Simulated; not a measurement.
Results of a calculation; reference values are marked as such.
Ionisation ladder of protactinium, from Pa to Pa6+. Each ion is in the ground configuration listed by NIST, and IE = E(next ion) - E(this ion). Level of theory: scalar-relativistic Kohn-Sham, r2SCAN, spin-unpolarised, spherical densities, finite nucleus; meta-GGA in the generalised Kohn-Sham scheme; Fermi nuclear charge, rms radius 5.6995 fm (a radial shooting solver on a logarithmic mesh with Libxc functionals).

Pa: configuration [Rn] 5f2 6d1 7s2; IE, Delta-SCF (eV) 5.262; <r> HOMO (bohr) 1.61; IE, NIST (eV) 5.9; kind semi-emp.; error (eV) -0.628
Pa+: configuration [Rn] 5f2 7s2; IE, Delta-SCF (eV) 12.717; <r> HOMO (bohr) 1.55; IE, NIST (eV) 11.9; kind semi-emp.; error (eV) +0.817
Pa2+: configuration [Rn] 5f2 6d1; IE, Delta-SCF (eV) 17.385; <r> HOMO (bohr) 2.78; IE, NIST (eV) 18.6; kind semi-emp.; error (eV) -1.215
Pa3+: configuration [Rn] 5f2; IE, Delta-SCF (eV) 30.428; <r> HOMO (bohr) 1.48; IE, NIST (eV) 30.9; kind semi-emp.; error (eV) -0.472
Pa4+: configuration [Rn] 5f1; IE, Delta-SCF (eV) 44.794; <r> HOMO (bohr) 1.38; IE, NIST (eV) 44.3; kind theory; error (eV) +0.494
Pa5+: configuration [Rn]; IE, Delta-SCF (eV) 76.803; <r> HOMO (bohr) 1.71; IE, NIST (eV) 72; kind theory; error (eV) +4.803
Pa6+: configuration [Hg] 6p5; IE, Delta-SCF (eV) 89.684; <r> HOMO (bohr) 1.68; IE, NIST (eV) 85; kind theory; error (eV) +4.584

Reference values: NIST Atomic Spectra Database (exp. = measured, semi-emp. = semi-empirical, theory = theoretical value adopted there). Errors are taken from the NIST values before rounding. The ionisation energy per charge of the ion left behind rises most, in proportion, at Pa5+ ([Rn]), from 8.959 to 12.801 eV. Against the entries that are not theoretical the mean signed error is -3.0 % and the largest -10.7 %. Spin polarisation and multiplet splitting are left out, so open shells lie too high by an amount that depends on their filling. Spin-orbit splitting is averaged out at the scalar-relativistic level.

Beside tabulated values, note that spin-unpolarised runs miss the spin-polarisation part of the exchange energy of open shells, and scalar-relativistic runs lack spin-orbit coupling.

Cost: 8 timed runs behind this took 0.12 to 2.7 s of wall time each (median 0.14 s), on one thread (processor not recorded).
